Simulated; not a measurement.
Results of a calculation; reference values are marked as such.
Species: Bh3+. Configuration: [Rn] 5f14 6d4.

Level of theory: scalar-relativistic Kohn-Sham, LDA (Slater exchange, Perdew-Wang correlation), spin-polarised, spherical densities, finite nucleus; open shells are filled with parallel spins first (spin-orbit coupling, left out, can overturn this in heavy ions); Fermi nuclear charge, rms radius 5.97 fm (estimated from 0.836 A^(1/3) + 0.57 fm) (a radial shooting solver on a logarithmic mesh with Libxc functionals).

Energy parts (eV):
part                       energy
total                 -1128137.75
kinetic                1438185.85
electron-nucleus      -2955047.41
Hartree                 405188.94
exchange-correlation    -16465.14

Orbitals (lengths in bohr, moments of r in powers of bohr; <r^-3> diverges for s and p1/2):
[
 {"orbital": "1s up", "occ.": "1", "eigenvalue (eV)": "-169771.5", "<r>": "0.01070", "<1/r>": "166.7", "<r^2>": "0.0001651", "<r^-3>": "-"},
 {"orbital": "1s down", "occ.": "1", "eigenvalue (eV)": "-169771.5", "<r>": "0.01070", "<1/r>": "166.7", "<r^2>": "0.0001651", "<r^-3>": "-"},
 {"orbital": "2s up", "occ.": "1", "eigenvalue (eV)": "-33822.18", "<r>": "0.04486", "<1/r>": "39.38", "<r^2>": "0.002415", "<r^-3>": "-"},
 {"orbital": "2s down", "occ.": "1", "eigenvalue (eV)": "-33822.07", "<r>": "0.04486", "<1/r>": "39.38", "<r^2>": "0.002415", "<r^-3>": "-"},
 {"orbital": "2p up", "occ.": "3", "eigenvalue (eV)": "-26234.66", "<r>": "0.04412", "<1/r>": "29.46", "<r^2>": "0.002398", "<r^-3>": "93170"},
 {"orbital": "2p down", "occ.": "3", "eigenvalue (eV)": "-26234.56", "<r>": "0.04412", "<1/r>": "29.46", "<r^2>": "0.002398", "<r^-3>": "93170"},
 {"orbital": "3s up", "occ.": "1", "eigenvalue (eV)": "-8962.288", "<r>": "0.1166", "<1/r>": "14.20", "<r^2>": "0.01561", "<r^-3>": "-"},
 {"orbital": "3s down", "occ.": "1", "eigenvalue (eV)": "-8962.240", "<r>": "0.1166", "<1/r>": "14.20", "<r^2>": "0.01561", "<r^-3>": "-"},
 {"orbital": "3p up", "occ.": "3", "eigenvalue (eV)": "-6922.750", "<r>": "0.1247", "<1/r>": "11.50", "<r^2>": "0.01809", "<r^-3>": "24030"},
 {"orbital": "3p down", "occ.": "3", "eigenvalue (eV)": "-6922.702", "<r>": "0.1247", "<1/r>": "11.50", "<r^2>": "0.01809", "<r^-3>": "24030"},
 {"orbital": "3d up", "occ.": "5", "eigenvalue (eV)": "-5557.455", "<r>": "0.1146", "<1/r>": "10.43", "<r^2>": "0.01533", "<r^-3>": "2256"},
 {"orbital": "3d down", "occ.": "5", "eigenvalue (eV)": "-5557.379", "<r>": "0.1146", "<1/r>": "10.43", "<r^2>": "0.01533", "<r^-3>": "2256"},
 {"orbital": "4s up", "occ.": "1", "eigenvalue (eV)": "-2506.690", "<r>": "0.2491", "<1/r>": "6.227", "<r^2>": "0.07005", "<r^-3>": "-"},
 {"orbital": "4s down", "occ.": "1", "eigenvalue (eV)": "-2506.599", "<r>": "0.2491", "<1/r>": "6.227", "<r^2>": "0.07005", "<r^-3>": "-"},
 {"orbital": "4p up", "occ.": "3", "eigenvalue (eV)": "-1845.141", "<r>": "0.2759", "<1/r>": "5.188", "<r^2>": "0.08642", "<r^-3>": "6826"},
 {"orbital": "4p down", "occ.": "3", "eigenvalue (eV)": "-1845.053", "<r>": "0.2759", "<1/r>": "5.188", "<r^2>": "0.08642", "<r^-3>": "6826"},
 {"orbital": "4d up", "occ.": "5", "eigenvalue (eV)": "-1325.315", "<r>": "0.2848", "<1/r>": "4.660", "<r^2>": "0.09316", "<r^-3>": "600.2"},
 {"orbital": "4d down", "occ.": "5", "eigenvalue (eV)": "-1325.213", "<r>": "0.2848", "<1/r>": "4.660", "<r^2>": "0.09316", "<r^-3>": "600.2"},
 {"orbital": "4f up", "occ.": "7", "eigenvalue (eV)": "-823.7923", "<r>": "0.2720", "<1/r>": "4.312", "<r^2>": "0.08551", "<r^-3>": "140.4"},
 {"orbital": "4f down", "occ.": "7", "eigenvalue (eV)": "-823.6972", "<r>": "0.2720", "<1/r>": "4.313", "<r^2>": "0.08551", "<r^-3>": "140.4"},
 {"orbital": "5s up", "occ.": "1", "eigenvalue (eV)": "-636.9631", "<r>": "0.4962", "<1/r>": "2.932", "<r^2>": "0.2754", "<r^-3>": "-"},
 {"orbital": "5s down", "occ.": "1", "eigenvalue (eV)": "-636.7656", "<r>": "0.4962", "<1/r>": "2.932", "<r^2>": "0.2754", "<r^-3>": "-"},
 {"orbital": "5p up", "occ.": "3", "eigenvalue (eV)": "-419.2537", "<r>": "0.5694", "<1/r>": "2.437", "<r^2>": "0.3640", "<r^-3>": "1883"},
 {"orbital": "5p down", "occ.": "3", "eigenvalue (eV)": "-419.0677", "<r>": "0.5694", "<1/r>": "2.437", "<r^2>": "0.3639", "<r^-3>": "1882"},
 {"orbital": "5d up", "occ.": "5", "eigenvalue (eV)": "-234.4388", "<r>": "0.6491", "<1/r>": "2.065", "<r^2>": "0.4779", "<r^-3>": "142.7"},
 {"orbital": "5d down", "occ.": "5", "eigenvalue (eV)": "-234.2272", "<r>": "0.6488", "<1/r>": "2.066", "<r^2>": "0.4772", "<r^-3>": "142.8"},
 {"orbital": "5f up", "occ.": "7", "eigenvalue (eV)": "-65.3605", "<r>": "0.8314", "<1/r>": "1.574", "<r^2>": "0.8159", "<r^-3>": "21.53"},
 {"orbital": "5f down", "occ.": "7", "eigenvalue (eV)": "-64.8361", "<r>": "0.8257", "<1/r>": "1.582", "<r^2>": "0.8027", "<r^-3>": "21.75"},
 {"orbital": "6s up", "occ.": "1", "eigenvalue (eV)": "-127.0688", "<r>": "1.053", "<1/r>": "1.280", "<r^2>": "1.236", "<r^-3>": "-"},
 {"orbital": "6s down", "occ.": "1", "eigenvalue (eV)": "-126.0469", "<r>": "1.048", "<1/r>": "1.288", "<r^2>": "1.223", "<r^-3>": "-"},
 {"orbital": "6p up", "occ.": "3", "eigenvalue (eV)": "-73.3207", "<r>": "1.323", "<1/r>": "0.9837", "<r^2>": "1.962", "<r^-3>": "325.5"},
 {"orbital": "6p down", "occ.": "3", "eigenvalue (eV)": "-71.4903", "<r>": "1.312", "<1/r>": "0.9938", "<r^2>": "1.930", "<r^-3>": "334.4"},
 {"orbital": "6d up", "occ.": "4", "eigenvalue (eV)": "-32.1955", "<r>": "1.893", "<1/r>": "0.6675", "<r^2>": "4.072", "<r^-3>": "13.75"},
 {"orbital": "6d down", "occ.": "0", "eigenvalue (eV)": "-29.6776", "<r>": "1.902", "<1/r>": "0.6685", "<r^2>": "4.134", "<r^-3>": "13.97"}
]

The highest occupied level is 6d up at -32.195 eV. Spin moment in Bohr magnetons: 4. The electron density at the nucleus is 2.554e+07 e/bohr^3 (large components only).

Run time: the run behind this took 0.36 s of wall time on one thread (processor not recorded).
